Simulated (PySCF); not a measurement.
Mapped SMILES: `[CH3:1][c:2]1[cH:3][cH:4][c:5]([CH3:6])[n:7][n:8]1` (H(Xn): hydrogen on atom n).

Computational details: structure optimised with GFN2-xTB, NMR shieldings at PBE0/pcSseg-1/GIAO, in PySCF 2.14 (no solvent model, no relativistic terms, single conformer, rapidly exchanging positions averaged).

Chemical shifts δ = σref − σ; 13C (σ = 186.93 ppm) and 1H (σ = 31.72 ppm) vs TMS; 15N (σ = 267.73 ppm) against NH3, all at this level.

```
      atoms  nucleus  count  Hirshfeld charge  δ (ppm)
      C2/C5      13C      2              0.06    161.0
      N7/N8      15N      2             -0.11        ?
H(C3)/H(C4)       1H      2              0.06     7.32
      C3/C4      13C      2             -0.04    129.9
      C1/C6      13C      2             -0.12        ?
H(C1)/H(C6)       1H      6              0.05     2.91
```

Question: Fill in the missing shifts.

Answer: 
- C1/C6: 24.9 ppm, methyl carbon on an aromatic ring; a saturated carbon with 1 carbon neighbour and no heteroatom attached
- N7/N8: 456.5 ppm, pyridine-type ring nitrogen

Shifts are as computed. Against solution values, carbons near 30 ppm lie about +3 ppm off and those near 130 ppm about +5 ppm. Of 1211 compounds with measured shifts, 218 miss one by over three times the rms of a fit or turn the order of signals round; such compounds aren't used in these exercises. Experimental scales use liquid or dissolved standards, which lie at an offset from isolated NH3 (liquid NH3: subtract about 20 ppm). Unscaled 15N shifts of sp2 nitrogen come out 20 to 40 ppm too high even then.

Timing: the PBE0/pcSseg-1 NMR shielding run behind this (16 atoms in its input) took 25 s of wall time on one thread (processor not recorded).
